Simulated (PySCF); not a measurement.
**Quadrupole couplings in cis-PtCl2(CNMe)2 (SMILES C[N+]#[C-]->[Pt]([Cl])([Cl])<-[C-]#[N+]C)**

Geometry (Å), atoms numbered from 1 in this order:
```xyz
15

Pt    1.2084    1.2602   -0.0094
Cl    3.5427    1.2747   -0.0351
Cl    1.0997    3.5926   -0.0282
C    -0.6972    1.3442    0.0058
N    -1.8563    1.4560    0.0089
C    -3.2342    1.7307    0.0192
H    -3.3896    2.8193   -0.0001
H    -3.6953    1.3180    0.9281
H    -3.7158    1.2837   -0.8624
C     1.3864   -0.6389    0.0026
N     1.5519   -1.7915    0.0054
C     1.8750   -3.1587    0.0028
H     2.9662   -3.2768   -0.0627
H     1.4074   -3.6562   -0.8592
H     1.5180   -3.6334    0.9283
```

[PySCF 2.14 with density-fitted X2C routines: field gradients with picture change; PBE0/pcSseg-1 (x2c-TZVPall-2c with s functions decontracted on Pt, pcSseg-1 with s functions decontracted on Cl), 2c X2C, spin–orbit coupling included (SNSO), isolated molecule, Gaussian nuclear model, PBE0-D3(BJ)/def2-SVP geometry]

Quadrupole moments (barn): 35Cl -0.08165, 14N 0.02044.

**Question.** Give Vzz, the asymmetry η and eQq/h.

**Answer.** 
| nucleus | atoms | Vzz (au) | η | eQq/h (MHz) |
| --- | --- | --- | --- | --- |
| 35Cl | Cl2/Cl3 | 2.557 | 0.18 | -49.0 |
| 14N | N5/N11 | 0.259 | 0.10 | 1.25 |

**Question.** Where would the pure NQR of 35Cl at Cl2/Cl3 lie?

**Answer.** I = 3/2: ν = ½|eQq/h|(1 + η²/3)^½ = 25 MHz, an estimate for the free molecule; solids mostly lie some per cent lower.

**Question.** What do the heavy atoms' gradients become without picture change?

**Answer.** 
| atoms | with picture change | without |
| --- | --- | --- |
| Pt1 | 2.502 | 4.846 |

Vzz in au. Without picture change the untransformed operator acts on decoupled orbitals, whose amplitude near the nucleus is too large.

Time and hardware: the PySCF run behind this (15 atoms in its input) took 16 min of wall time on one thread of Intel Xeon Platinum 8259CL, with a peak memory of 2.4 GiB. The host was shared with other jobs, which can slow a run.
